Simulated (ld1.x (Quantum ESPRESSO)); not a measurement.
## uranium (U) PAW: all-electron and pseudo phase curves

U (Z = 92), PAW, made with ld1.x (Quantum ESPRESSO) 7.5 (PBE, fully relativistic). Core [Xe] 4f14, reference 5d10 5f3 6s2 6p6 6d1 7s0 7p0 (charge +2). Waves: 6s (bound): rcut 1.90, rcutus 2.60 bohr; 7s (bound, empty): rcut 1.90, rcutus 2.60 bohr; 6p (bound): rcut 3.05, rcutus 3.35 bohr; 7p (bound, empty): rcut 3.05, rcutus 3.35 bohr; 5d (bound): rcut 1.15, rcutus 1.45 bohr; 6d (bound): rcut 1.15, rcutus 1.45 bohr; 5f (bound): rcut 1.10, rcutus 1.40 bohr; 5f channel at 2.25 Ry: rcut 1.10, rcutus 1.40 bohr. Local part: all-electron potential smoothed inside 2.25 bohr (lloc = -1). Core correction: Bessel-smoothed model core, default radius (core density twice the valence density). Augmentation charge: BESSEL, radius 1.10 bohr.

Open shells are filled in proportion to 2j + 1 (rel_dist='average').

The phase is arctan(r·u′/u) with u = r·R(r), unwrapped; energies in Ry, scanned from -10 to 5 Ry. A pole is an energy at which the radial function vanishes at the test radius. The pseudo phase is shifted by a multiple of π to meet the all-electron one at the reference energy, and phase errors are pseudo minus all-electron; the curves can meet again beyond the range given. Levels narrower than the energy grid can be missing from the lists of poles.

For each channel, where are the poles, and over which energies does the pseudopotential scatter like the atom?

```json
{"channel": "p1/2", "radius (bohr)": "3.66", "reference energy (Ry)": "-0.81", "poles, all-electron": "-3.12, 0.80", "poles, pseudo": "-3.12, 0.62, 3.63", "unbroken range about the reference energy with phases within 0.05 rad": "below 1.0", "phase error 1 Ry above the reference energy (rad)": "-0.017"}
{"channel": "p3/2", "radius (bohr)": "3.66", "reference energy (Ry)": "-0.72", "poles, all-electron": "-2.43, 1.39", "poles, pseudo": "-3.90, -2.43, 1.11", "unbroken range about the reference energy with phases within 0.05 rad": "-3.7 to 1.7", "phase error 1 Ry above the reference energy (rad)": "-0.031"}
{"channel": "d3/2", "radius (bohr)": "3.66", "reference energy (Ry)": "-1.07", "poles, all-electron": "-0.71, 3.05", "poles, pseudo": "-0.71, 3.27", "unbroken range about the reference energy with phases within 0.05 rad": "below 0.6", "phase error 1 Ry above the reference energy (rad)": "+0.003"}
{"channel": "d5/2", "radius (bohr)": "3.66", "reference energy (Ry)": "-1.02", "poles, all-electron": "-0.61, 3.21", "poles, pseudo": "-0.61, 3.24", "unbroken range about the reference energy with phases within 0.05 rad": "the whole range", "phase error 1 Ry above the reference energy (rad)": "+0.000"}
{"channel": "f5/2", "radius (bohr)": "3.66", "reference energy (Ry)": "-1.22", "poles, all-electron": "-1.19, 1.58", "poles, pseudo": "-1.19, 1.58", "unbroken range about the reference energy with phases within 0.05 rad": "the whole range", "phase error 1 Ry above the reference energy (rad)": "+0.000"}
{"channel": "f7/2", "radius (bohr)": "3.66", "reference energy (Ry)": "-1.16", "poles, all-electron": "-1.12, 1.62", "poles, pseudo": "-1.12, 1.62", "unbroken range about the reference energy with phases within 0.05 rad": "the whole range", "phase error 1 Ry above the reference energy (rad)": "+0.000"}
```

The ghost test of this file was not conclusive.

Phases in the d3/2 channel:

| E (Ry) | all-electron | pseudo |
| --- | --- | --- |
| -10.00 | 1.480 | 1.480 |
| -9.52 | 1.477 | 1.477 |
| -9.04 | 1.474 | 1.474 |
| -8.56 | 1.471 | 1.471 |
| -8.08 | 1.468 | 1.468 |
| -7.60 | 1.464 | 1.464 |
| -7.12 | 1.460 | 1.460 |
| -6.64 | 1.456 | 1.456 |
| -6.16 | 1.450 | 1.450 |
| -5.68 | 1.444 | 1.444 |
| -5.20 | 1.437 | 1.437 |
| -4.72 | 1.429 | 1.429 |
| -4.24 | 1.418 | 1.418 |
| -3.76 | 1.405 | 1.405 |
| -3.28 | 1.387 | 1.387 |
| -2.80 | 1.361 | 1.361 |
| -2.32 | 1.319 | 1.319 |
| -1.84 | 1.228 | 1.228 |
| -1.36 | 0.742 | 0.743 |
| -0.88 | -1.446 | -1.446 |
| -0.40 | -1.691 | -1.689 |
| 0.08 | -1.840 | -1.835 |
| 0.56 | -2.158 | -2.128 |
| 1.04 | -3.610 | -3.453 |
| 1.52 | -4.396 | -4.354 |
| 2.00 | -4.574 | -4.552 |
| 2.48 | -4.654 | -4.636 |
| 2.96 | -4.705 | -4.687 |
| 3.44 | -4.745 | -4.725 |
| 3.92 | -4.787 | -4.759 |
| 4.40 | -4.839 | -4.795 |
| 4.88 | -4.930 | -4.840 |

Run time: the run behind this took 3.8 s of wall time on one thread (processor not recorded).
